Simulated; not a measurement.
Consider the formal exchange of groups at the In–O bond: `C[O][In]([CH3])[O]C` + `CC(=O)C(C)C` → `C[O][In]([CH3])[CH](C)C` + `COC(C)=O`.

Isolated molecules relaxed with PBE0-D4/def2-TZVP; ΔE leaves out vibrations. CCSD(T)/CBS adds triple-zeta CCSD(T) − MP2 to the extrapolated MP2 energy (def2 sets, frozen cores). DFT in def2-TZVPP. def2 core potentials past Kr. For In outer-core shells are correlated without core-valence functions, which leaves a few kJ/mol of doubt a bond. Each species was taken in one conformer, which may not be the lowest.

```csv
level,ΔE (kcal/mol),difference from CCSD(T)/CBS
PBE0-D4,-2.1,-2.8
ωB97X-V,0.0,-0.7
B2PLYP,-0.4,-1.1
PBE,-2.9,-3.6
r2SCAN,-2.3,-3.0
MP2/def2-TZVPP,-1.2,-1.9
SCS-MP2/def2-TZVPP,0.1,-0.6
CCSD(T)/def2-TZVPP,-0.5,-1.2
SCS-MP2/def2-QZVPP,0.9,0.2
CCSD/CBS(def2),1.1,0.4
CCSD(T)/CBS,0.7,0
```

Largest T1 diagnostic among the species: 0.015.

In def2-TZVPP, CCSD(T) changes the Hartree–Fock value by −2.6 kcal/mol (the triples alone add −0.4 kcal/mol) and MP2 changes it by −3.3 kcal/mol.

CCSD(T)/CBS has its own doubt, a few kJ/mol and more with outer-core shells, so smaller differences from it don't rank the levels.

Wall-clock times of runs on species here: PBE0-D4/def2-TZVP vibrational analysis (2 runs), 2.2 to 5.5 min each. They ran on 2 to 4 threads of AMD EPYC 7R13 or Arm Neoverse V1, plus one NVIDIA H100 GPU for one of the runs. Shared hosts and GPUs; development build.
